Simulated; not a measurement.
**Which isomer of C2H6Cl2Si gives these data?**

These gas-phase data were calculated for one isomer of C2H6Cl2Si at PBE-D3(BJ)/def2-SVP (harmonic, unscaled wavenumbers; equilibrium rotational constants with average atomic masses):

```
rotational constants            : 2.237, 2.029, 1.299 GHz
all wavenumbers above 1500 cm⁻¹ : 3069, 3065, 3020, 2976, 2967, 2198
```

Candidates:

(1) `CC[SiH](Cl)Cl`, a singlet
(2) `C[Si](C)(Cl)Cl`, a singlet

Question: Which structure fits?

Answer: Candidate (1). The band at 2198 cm⁻¹ lies where the Si–H stretch is expected; (2) has no mode between 2000 and 2380 cm⁻¹.

The same quantities for all candidates:

|  | rotational constants (GHz) | wavenumbers above 1500 cm⁻¹ | E above the lowest, PBE-D3(BJ)/def2-SVP (kcal/mol) |
| --- | --- | --- | --- |
| (1) | 2.237, 2.029, 1.299 | 3069, 3065, 3020, 2976, 2967, 2198 | 13.2 |
| (2) | 2.512, 1.758, 1.556 | 3094, 3094, 3084, 3082, 2982, 2980 | 0.0 |

Each candidate is one conformer. Programs: an electronic-structure code.

Timing: 4 timed runs behind this (inputs of 11 atoms) needed 7.8 to 73 s of wall time each, on 2 threads of Arm Neoverse V2. Launch command: `dft run input.yaml --threads 2 --pin off --max-ram 4350MiB --events-out events.jsonl --progress --plain --runs-dir runs`. The hosts were shared, and the program was a development build.
